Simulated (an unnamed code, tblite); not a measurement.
Isomers of Ge2C4 (singlet), found by a short tight-binding search and relaxed with r2SCAN-D4/def2-SVP in the unnamed code.

The xTB rows come from tblite. B3LYP takes the VWN-RPA correlation. Correlated methods freeze 22 core orbitals; core or outer-core shells of Ge are correlated, in sets that lack core-valence functions.

Run but left out: HF/def2-TZVPP (A: restricted singlet, unstable towards broken spin symmetry).

A: The restricted singlet is unstable towards broken spin symmetry in Hartree–Fock (as tested in another run); at PBE-D4/def2-TZVP, r2SCAN-D4/def2-TZVP, B3LYP-D4/def2-TZVP, PBE0-D4/def2-TZVP and others this wasn't settled. At CCSD(T)/def2-TZVPP T1 of the charge 0 singlet is large (up to 0.023), so the single-reference result is doubtful. At CCSD(T)/def2-TZVPP the restricted singlet (for correlated methods, its reference) is unstable: a solution with broken spin symmetry lies lower. B: The restricted singlet is unstable towards broken spin symmetry in Hartree–Fock (as tested in another run); at PBE-D4/def2-TZVP, r2SCAN-D4/def2-TZVP, B3LYP-D4/def2-TZVP, PBE0-D4/def2-TZVP and others this wasn't settled. At CCSD(T)/def2-TZVPP the restricted singlet (for correlated methods, its reference) is unstable: a solution with broken spin symmetry lies lower.

Other spin states weren't relaxed.

A:

```
atom    x (Å)    y (Å)    z (Å)
 Ge1  -0.9208   1.0525  -1.2528
 Ge2   0.9238  -1.0547   1.2521
  C3   1.3415   0.6671   0.3782
  C4  -0.4147  -1.4850  -0.1352
  C5  -1.3444  -0.6677  -0.3783
  C6   0.4146   1.4878   0.1360
```

B:

```csv
atom,x (Å),y (Å),z (Å)
Ge1,0.140,-0.890,1.140
Ge2,-1.045,-1.892,-0.880
C3,0.574,1.181,0.358
C4,-0.590,-0.105,-1.355
C5,0.925,0.809,1.550
C6,-0.005,0.896,-0.812
```

C:

Cartesian coordinates in Å:
```
Ge 0.751 -1.758 0.471
Ge -1.642 1.077 0.132
C 0.136 0.820 -0.816
C 1.152 0.163 -0.056
C -0.375 -0.558 -0.584
C -0.022 0.255 0.853
```

Q: Estimate which lies lowest at each level, and how far above it the others are (kcal/mol).

A: 
```
               level    A     B     C
            GFN1-xTB  8.4   0.0  19.2
            GFN2-xTB  6.8  15.1   0.0
    PBE-D4/def2-TZVP  0.0   6.9  19.2
 r2SCAN-D4/def2-TZVP  0.0   8.7  19.2
  B3LYP-D4/def2-TZVP  0.0  15.4  38.8
   PBE0-D4/def2-TZVP  0.0  10.8  16.2
r2SCAN0-D4/def2-TZVP  0.0  11.6  15.8
      MP2/def2-TZVPP  0.0   2.6   4.4
     CCSD/def2-TZVPP  0.0  22.9  29.4
  CCSD(T)/def2-TZVPP  0.0  16.5  25.2
```
Point groups (tolerance 0.1 Å): A C2h, B Cs, C C2. Lower isomers may exist.

Wall times with 6 atoms in the input: PBE-D4/def2-TZVP single point in the unnamed code (3 runs), 2.7 to 3.2 s each on 4 threads; B3LYP-D4/def2-TZVP single point in the unnamed code (3 runs), 4.5 to 6.5 s each on 4 threads; PBE0-D4/def2-TZVP single point in the unnamed code (3 runs), 4.7 to 6 s each on 4 threads; r2SCAN-D4/def2-TZVP single point in the unnamed code (3 runs), 6 to 7 s each on 4 threads; r2SCAN0-D4/def2-TZVP single point in the unnamed code (3 runs), 7.5 to 8.5 s each on 4 threads; CCSD(T)/def2-TZVPP single point in the unnamed code (3 runs), 3.2 to 3.4 min each on 4 threads. They ran on Arm Neoverse V2. Each time covers all that its run computed. The hosts were shared, so the times are rough. The unnamed code was a development build.
